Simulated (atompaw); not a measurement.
# How hard is this actinium PAW (atompaw) potential?

* Element: actinium (Ac)
* Generator: atompaw 4.2.0.5
* Type: PAW
* Functional: LDA (PW92)
* Relativity: scalar-relativistic
* Frozen core: [Xe] 4f14 5d10
* Valence charge: 11
* Reference configuration: 6s2 6p6 6d1 7s2 7p0
* Partial waves: 6s (bound): rc 2.00 bohr; 7s (bound): rc 2.80 bohr; 6p (bound): rc 3.00 bohr; 7p (bound, empty): rc 3.00 bohr; 6d (bound): rc 3.00 bohr; 6d channel at 0.15 Ry: rc 3.00 bohr; 5f channel at -0.1 Ry: rc 3.00 bohr; 5f channel at 1.4 Ry: rc 3.00 bohr
* Local potential: troulliermartins scheme with l = 4 at -0.5 Ry, radius 2.45 bohr
* Core correction: smooth core density matched at 2.15 bohr
* Augmentation charge: sinc compensation charge, radius 2.65 bohr; PAW radius 3.00 bohr; waves and projectors: custom polynom2 7 10 vanderbiltortho

The pseudo-atom Hamiltonian at the reference potential is diagonalised in spherical Bessel functions j_l(qr) that vanish at 20 bohr, with q² up to the cutoff. All-electron valence levels (Ry): 6s -3.0009, 7s -0.3003, 6p -1.4884, 7p -0.0919, 6d -0.1744.

Problem. How do the lowest levels (Ry) of each channel move with the cutoff, and are there ghosts?

Solution.

```json
{"cutoff (Ry)": "8", "s #1": "-3.0001", "s #2": "-0.2989", "s #3": "0.0005", "p #1": "-1.4749", "p #2": "-0.0903", "d #1": "-0.1670", "f #1": "0.0266", "f #2": "0.0951", "Σ f·Δε (mRy)": "92.7"}
{"cutoff (Ry)": "12", "s #1": "-3.0005", "s #2": "-0.2997", "s #3": "0.0005", "p #1": "-1.4850", "p #2": "-0.0915", "d #1": "-0.1733", "f #1": "0.0058", "f #2": "0.0940", "Σ f·Δε (mRy)": "24.0"}
{"cutoff (Ry)": "21", "s #1": "-3.0008", "s #2": "-0.3001", "s #3": "-0.0003", "p #1": "-1.4876", "p #2": "-0.0917", "d #1": "-0.1741", "f #1": "-0.0061", "f #2": "0.0936", "Σ f·Δε (mRy)": "5.7"}
{"cutoff (Ry)": "30", "s #1": "-3.0009", "s #2": "-0.3002", "s #3": "-0.0003", "p #1": "-1.4882", "p #2": "-0.0918", "d #1": "-0.1743", "f #1": "-0.0076", "f #2": "0.0936", "Σ f·Δε (mRy)": "1.9"}
{"cutoff (Ry)": "45", "s #1": "-3.0009", "s #2": "-0.3003", "s #3": "-0.0003", "p #1": "-1.4884", "p #2": "-0.0918", "d #1": "-0.1744", "f #1": "-0.0081", "f #2": "0.0936", "Σ f·Δε (mRy)": "0.5"}
{"cutoff (Ry)": "55", "s #1": "-3.0009", "s #2": "-0.3003", "s #3": "-0.0003", "p #1": "-1.4884", "p #2": "-0.0918", "d #1": "-0.1744", "f #1": "-0.0082", "f #2": "0.0936", "Σ f·Δε (mRy)": "0.4"}
{"cutoff (Ry)": "400", "s #1": "-3.0009", "s #2": "-0.3003", "s #3": "-0.0003", "p #1": "-1.4884", "p #2": "-0.0919", "d #1": "-0.1744", "f #1": "-0.0083", "f #2": "0.0936", "Σ f·Δε (mRy)": "0.0"}
```

Result: no extra level below or beside the all-electron valence levels (s, p, d, f tested); 10 mRy is reached at 18 Ry and 1 mRy at 45 Ry.

The atompaw run behind this took 12 s on one thread (processor not recorded).
